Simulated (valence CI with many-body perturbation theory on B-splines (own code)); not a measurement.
# Forbidden lines of Cm64+

Method: valence CI with perturbative core correlation (CI+MBPT): four valence electrons over a frozen Dirac-Fock core [Ar] 3d10, radial functions for each j: 11 s, 11 p, 9 d, 7 f, 5 g, 2 h, 1 i, with the one-electron correlation potential Σ1, the two-electron term Σ2, the three-electron term Σ3, Breit, model QED; selected CI, second order for the rest (own B-spline code, finite nucleus).

The last digits are not significant, and no measured levels were compared; by estimate large intervals hold to a few tenths of a per cent, small ones and those within an open d or f shell to about a per cent.

Lines 1 to 11 of 11 in falling wavelength, among levels below 1317.6 eV, chosen from the decays that carry over 1 % of a level's rate. Wavelengths and rates use the calculated energies. Electric multipoles are in the length gauge, E1 and E2 with the static RPA response of the core. Weak lines are less certain than strong ones. Lines between different terms over intervals too small for the method are left out, as are lines whose strength nearly cancels.

Levels are named by their leading jj configuration (3d3/2^4 stands for four electrons in 3d with j = 3/2), which in mixed levels can hold well under half, so a name can repeat and another be missing.

```tsv
λ vac (Å)	Upper	Lower	Type	A (s⁻¹)	Branch %
32.62	(4s^2 4p3/2 4d5/2) J=4	(4s^2 4p1/2 4d5/2) J=3	M1	2.66e+08	39.9
32.62	(4s^2 4p3/2 4d5/2) J=4	(4s^2 4p1/2 4d5/2) J=3	E2	1.54e+07	2.3
32.48	(4s^2 4p3/2 4d5/2) J=4	(4s^2 4p1/2 4d5/2) J=2	E2	2.71e+07	4.1
32.00	(4s^2 4p1/2 4p3/2) J=1	(4s^2 4p1/2^2) J=0	M1	3.46e+08	100.0
31.62	(4s^2 4p3/2^2) J=2	(4s^2 4p1/2 4p3/2) J=2	M1	2.47e+08	3.4
31.51	(4s^2 4p1/2 4p3/2) J=2	(4s^2 4p1/2^2) J=0	E2	3.93e+07	100.0
31.14	(4s^2 4p3/2^2) J=2	(4s^2 4p1/2 4p3/2) J=1	M1	2.50e+08	3.5
30.57	(4s^2 4p3/2^2) J=0	(4s^2 4p1/2 4p3/2) J=2	E2	1.15e+08	7.8
30.13	(4s^2 4p3/2^2) J=0	(4s^2 4p1/2 4p3/2) J=1	M1	5.84e+08	39.5
15.90	(4s 4p1/2 4p3/2 4d3/2) J=4	(4s^2 4p1/2 4p3/2) J=2	E2	1.01e+09	1.2
15.78	(4s^2 4p3/2^2) J=2	(4s^2 4p1/2^2) J=0	E2	7.23e+07	1.0
```

The run behind this took 3.2 min of wall time on one thread of Intel Xeon Platinum 8488C (Sapphire Rapids). The host was shared, so the time is rough.
